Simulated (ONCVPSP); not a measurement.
## Sr (Z = 38): ONCV pseudisation with PBE, scalar-relativistic reference atom.

| Property | Result |
| --- | --- |
| Element | Sr |
| Generator | ONCVPSP 4.0.1 |
| Type | optimised norm-conserving Vanderbilt (ONCV) |
| Functional | PBE |
| Relativity | scalar-relativistic |
| Frozen core | [Ar] 3d10 |
| Valence charge | 10 |
| Reference configuration | 4s2 4p6 5s2 |
| Partial waves | 4s+5s: rc 2.05 bohr, ncon 3, nbas 7, qcut 5.9 1/bohr, 3 projectors, debl 2.7 Ha; 4p: rc 2.00 bohr, ncon 3, nbas 6, qcut 7.6 1/bohr, 2 projectors, debl 3.9 Ha; d scattering state at 0.32 Ha: rc 1.65 bohr, ncon 4, nbas 8, qcut 6.8 1/bohr, 1 projector |
| Local potential | polynomial inside 1.25 bohr (lpopt 5, dvloc0 0 Ha) |
| Core correction | Teter function, fcfact 5.25, rcfact 1.55 |

In the d channel the program set the typed energies aside and used 0.050 Ha.

All-electron outer shells of the reference configuration (PBE, scalar-relativistic, ld1.x):

```csv
shell,level (eV),outermost node (bohr),outermost maximum (bohr)
4s,-40.90,0.59,1.19
4p,-22.82,0.61,1.33
5s,-3.53,1.65,3.72
```

What the tests gave:

```
Cutoffs needed             : 15 Ha and 20 Ha (the cutoffs (Ha) at which the residual kinetic energy of the hardest occupied pseudo-wave falls to 1 and 0.1 mHa per electron)
Ghost test                 : no bound ghost flagged; GHOST(+) flagged for s at 208.3 eV
Largest excitation error   : -3.6 meV (all-electron minus pseudo) for 4s2 4p6 5s0, out of 4 test configurations
rms error of d²Exc/dni dnj : 2.70 mHa without and 3.47 mHa with the model core
```

Generation and tests took about 4.8 s on one core of a shared server CPU.
